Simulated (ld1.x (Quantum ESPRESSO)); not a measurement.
**What one change does to a pseudopotential (berkelium (Bk), TM)**

berkelium, norm-conserving Troullier–Martins (Kleinman–Bylander form), made with ld1.x (Quantum ESPRESSO) 7.5 (LDA (PZ), scalar-relativistic). Core [Rn] 5f8, reference 6d1 7s1.5 7p0 (charge +0.5). Waves: 7p (bound, empty): rc 3.50 bohr; 6d (bound): rc 3.90 bohr; 7s (bound): rc 2.80 bohr. Local part: the s channel. Core correction: none.

Change: all radii scaled by about 0.73 (s 2.04, p 2.56, d 2.84 bohr).

Cutoffs: the cutoffs (Ry, on a coarse ladder) from which the occupation-weighted sum of valence levels, in a spherical-Bessel basis at the reference potential, stays within 10 and 1 mRy of its value at 400 Ry; they do not see the model core or the augmentation charge, which bear on the density cutoff. Errors are all-electron minus pseudo energies relative to the spin-unpolarised reference configuration. Spin-polarised tests are left out, since the open f shell is frozen unpolarised in the core.

Q: Predict the effect on cutoff, ghosts and configuration errors.

A: The potential gets harder (10 Ry and 15 Ry → 45 Ry and 60 Ry); a bound ghost appears in p, s, which as a rule spoils a file; of the 7 tests that both files solve, the error grows in 7 and shrinks in 0 by more than 15 % and 0.3 meV (median size 50.7 → 107.9 meV). A smaller radius makes the pseudo-wave follow the all-electron one further in, where it bends more sharply, so more plane waves are needed. That the errors move this way runs against the usual rule that smaller radii transfer better.

| quantity | base | changed |
| --- | --- | --- |
| cutoff, loose | 10 Ry | 45 Ry |
| cutoff, tight | 15 Ry | 60 Ry |
| loose cutoff by channel (10 mRy a level) | d 10 Ry, s 6 Ry | d 10 Ry, s 25 Ry |
| bound ghosts | none | p, s (extra level of the local part) |
| error for 6d1 7s2 7p0, meV [ΔE -3.06 eV] | +6.3 | +18 |
| error for 6d1 7s1 7p0, meV [ΔE 4.44 eV] | +5.1 | +24 |
| error for 6d1 7s0 7p0, meV [ΔE 17.78 eV] | +120 | +216 |
| error for 6d0 7s2 7p1, meV [ΔE -1.69 eV] | +101 | +388 |
| error for 6d1 7s1 7p1, meV [ΔE 0.70 eV] | +4.6 | +16 |
| error for 6d1 7s0 7p1, meV [ΔE 9.18 eV] | +51 | +108 |
| error for 6d2 7s0 7p0, meV [ΔE 6.83 eV] | +75 | +258 |

 A true bound ghost makes a file unfit for plane-wave use even where its test errors are small: the radial tests pick states by their node count and pass the ghost by.

Of two timed runs behind this, the shorter took 10 s of wall time and the longer 12 s, on one thread (processor not recorded).
